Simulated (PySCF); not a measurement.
Ac⁵⁵⁺: ionisation energy

Ac⁵⁵⁺ [Ar] 3d10 4s2 4p4 [4p1/2^2 4p3/2^2, M_J = 2] → Ac⁵⁶⁺ [Ar] 3d10 4s2 4p3 [4p1/2^2 4p3/2^1, M_J = 3/2], as a difference of total energies. Calculation: PySCF 2.14, in an even-tempered Gaussian basis (16 s from 8.9 bohr⁻², ratio 2.8; 14 p from 12 bohr⁻², ratio 2.8; 8 d from 21 bohr⁻², ratio 2.8; 4 f from 50 bohr⁻², ratio 3); the two-component X2C-1e Hamiltonian. Correlated levels: [Ne] frozen; the 78 highest virtual spinors dropped. "Screened" scales the spin-orbit matrix elements by Boettger's factors to mimic the two-electron term; Breit and QED terms are absent.

```csv
method,ionisation energy (eV)
GHF (spin-free),3463.7
GMP2 (spin-free),3465.1
GHF (screened spin-orbit),3403.8
GMP2 (screened spin-orbit),3404.7
```

Breit and QED terms and the two-electron picture change are absent.

The spin-free rows relax to the high-spin LS determinant and lack the spin-orbit shift.

The labels give the starting determinants; with spin-orbit coupling the two ends relaxed to ⟨J²⟩ = 6.00, ⟨L²⟩ = 3.41, ⟨S²⟩ = 1.50 and ⟨J²⟩ = 3.75, ⟨L²⟩ = 2.70, ⟨S²⟩ = 1.57.

For comparison: 3409 ± 5 eV (theoretical estimate listed by NIST; NIST Atomic Spectra Database, ionization energies).
